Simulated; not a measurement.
```yaml
crystal:
  periodic: [false, false, false]
  atoms:
    - {symbol: Bi, position_ang: [0.993076, -1.044717, -1.263366]}
    - {symbol: Bi, position_ang: [0.323078, 1.886852, -0.089405]}
    - {symbol: Te, position_ang: [-2.168421, 2.182433, 0.997465]}
    - {symbol: Te, position_ang: [-1.008203, -2.893494, -1.032946]}
    - {symbol: Te, position_ang: [1.860481, -0.131084, 1.388252]}
basis:
  gaussian: {orbitals: def2-TZVPD, initial_orbitals: start.molden}
total_charge: -1
magnetization: {spin_polarized: true, initial_magnetization: 1}
hamiltonian: {xc: {name: CAM-B3LYP}, dispersion: d4}
scf: {omitted_lower_state_checks: [starts]}
output: {orbitals: {seedname: orbitals}}
```

The file start.molden holds the orbitals of an earlier run on this structure, at another level or in another basis.

```sh
$ dft run in.yaml --threads 4 --pin off --events-out ev --progress --plain --max-ram 4787MiB
```

(1) Does this run fit into the memory that it is given?

## Answers

(1) No. It has 289 basis functions, and the program plans for 6 GiB where 5 GiB are given.

The CAM-B3LYP-D4/def2-TZVPD single point behind this (5 atoms in its input) lasted 5.5 s of wall time on 4 threads of Arm Neoverse V2. The host was shared, and the program was a development build.
